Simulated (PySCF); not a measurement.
Cartesian coordinates in Å; atom numbers follow the order of the lines, from 1:
```xyz
13

B     0.174   -0.345   -1.475
O     0.174   -0.299    0.159
C    -1.103   -0.454    0.802
C     0.972    0.726    0.774
H    -1.594   -1.310    0.331
H    -1.698    0.460    0.657
H    -0.918   -0.647    1.866
H     0.491    1.704    0.625
H     1.063    0.483    1.840
H     1.950    0.704    0.286
Cl    1.922   -0.371   -1.960
Cl   -0.709    1.175   -1.969
Cl   -0.694   -1.878   -1.913
```

Geometry: PBE0-D3(BJ)/def2-SVP; GIAO shifts from PySCF, gas phase, non-relativistic, averaged over equivalent atoms.

At wB97X-D/pcSseg-1 (170 basis functions, 60 s wall time on 1 thread of an AMD EPYC, shared host):
```csv
atoms,δ (ppm)
B1,14.6
O2,53.0
C3/C4,62.6
H5/H6/H7/H8/H9/H10,3.85
Cl11/Cl12/Cl13,111.4
```

Shifts are taken against calculated references (same method and geometry level): ¹¹B (101.61 ppm) vs BF3·OEt2; ¹⁷O (333.19 ppm) vs H2O; TMS for ¹³C (184.54 ppm) and ¹H (31.38 ppm); HCl for ³⁵Cl (939.37 ppm).

Predict the values at PBE0/pcSseg-1 on the same geometry.

Answers


```csv
atoms,δ at PBE0/pcSseg-1,change
B1,15.7,+1.1
O2,58.1,+5.1
C3/C4,62.1,-0.5
H5/H6/H7/H8/H9/H10,3.85,+0.00
Cl11/Cl12/Cl13,120.7,+9.3
```

Shifts are taken against calculated references (same method and geometry level): ¹¹B (σref 100.73) against BF3·OEt2; ¹⁷O (σref 334.56) against H2O; TMS for ¹³C (σref 184.41) and ¹H (σref 31.27); HCl for ³⁵Cl (σref 943.27).

The largest change is at Cl11/Cl12/Cl13 (chlorine bonded to B). Cost: 170 basis functions, 58 s wall time on 1 thread of an AMD EPYC, shared host.

The averaged H atoms aren't alike in the static structure (σ from 26 to 28 ppm); the average presumes fast exchange among these sites. Experimental scales use liquid or dissolved standards, which lie at an offset from isolated H2O (liquid H2O: subtract about 36 ppm).
